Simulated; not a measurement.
The same atomization along the group B, Al, In.

Gas-phase electronic energies from the program, PBE0-D4/def2-TZVP geometries. CCSD(T)/CBS is the MP2 limit (def2-TZVPP, def2-QZVPP) plus CCSD(T) − MP2 in def2-TZVPP, frozen cores. This one scheme is used for every species, atoms too. Functionals use def2-TZVPP. Open shells (•) are unrestricted, without spin–orbit coupling. Spin–orbit coupling would lower the free atoms: a little for Al, B, C, O; strongly for In. def2 core potentials past Kr. For In outer-core shells are correlated without core-valence functions, so the limit isn't a true one: a few kJ/mol of doubt a bond, and 10 to 20 or more in all where bonds break to atoms.

```json
{"reaction": "`BN=C=O` → B• + C• + 2 H• + N• + O•", "CCSD(T)/CBS(def2) (kcal/mol)": "626.4"}
{"reaction": "`O=C=[N][AlH2]` → Al• + C• + 2 H• + N• + O•", "CCSD(T)/CBS(def2) (kcal/mol)": "569.3"}
{"reaction": "`O=C=[N][InH2]` → In• + C• + 2 H• + N• + O•", "CCSD(T)/CBS(def2) (kcal/mol)": "?"}
```

Problem. Fill in the missing values. (Best estimate.)

Solution. The program gave: `O=C=[N][InH2]` → In• + C• + 2 H• + N• + O•: +515.2 kcal/mol.

Largest T1 diagnostic: 0.018, for Al•.

For atomizations the MP2-based limit and the directly extrapolated one differ by several kJ/mol either way, and by 10 to 25 for some Ge, Se and Sn compounds, so smaller differences from it don't rank the levels.

Wall times of runs on species here (6 atoms): PBE0-D4/def2-TZVPP single point (3 runs), 0.8 to 1.4 s each; MP2/def2-QZVPP single point (3 runs), 3.8 to 9 s each; PBE0-D4/def2-TZVP relaxation (3 runs), 9 to 42 s each; PBE0-D4/def2-TZVP vibrational analysis (3 runs), 26 to 50 s each. They ran on 2 to 4 threads of AMD EPYC 7R13 or Intel Xeon 6975P-C (where recorded). Some hosts were shared, and the program was a development build.
